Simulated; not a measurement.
Series SiMeX3: PBE-D4/def2-SVP single points on relaxed structures, gas phase. Binding counts from free atoms in the multiplicity of their measured ground term, without zero-point energy. The structures are stationary points that may keep the symmetry of their start.

| species | atoms | state | geometry | HOMO (eV) | LUMO (eV) | gap (eV) | binding per atom (eV) | point group (within 0.1 Å) |
| --- | --- | --- | --- | --- | --- | --- | --- | --- |
| SiMeF3 (CH3F3Si) | 8 | singlet | PBE-D4/def2-SVP | -8.77 | 0.19 | 8.96 | 4.43 | C3v |
| SiMe(OAc)3 (C7H12O6Si) | 26 | singlet | PBE-D4/def2-SVP | -6.22 | -1.19 | 5.02 | 4.80 | – |
| SiMe(NMe2)3 (C7H21N3Si) | 32 | singlet | r2SCAN-D4/def2-SVP | -4.44 | 0.53 | 4.97 | 4.08 | C3 |
| SiMe(OiPr)3 (C10H24O3Si) | 38 | singlet | PBE-D4/def2-SVP | -6.22 | 0.38 | 6.60 | 4.31 | – |

The gap (eV) runs from 4.97 (SiMe(NMe2)3) to 8.96 (SiMeF3).

Time and hardware: 14 of the runs behind this took 0.6 to 88 s of wall time each (median 8.5 s), on 2 to 4 threads of various AMD EPYC and Arm Neoverse processors, plus one NVIDIA H100 GPU for 3 of the runs. Shared hosts and GPUs; development build.
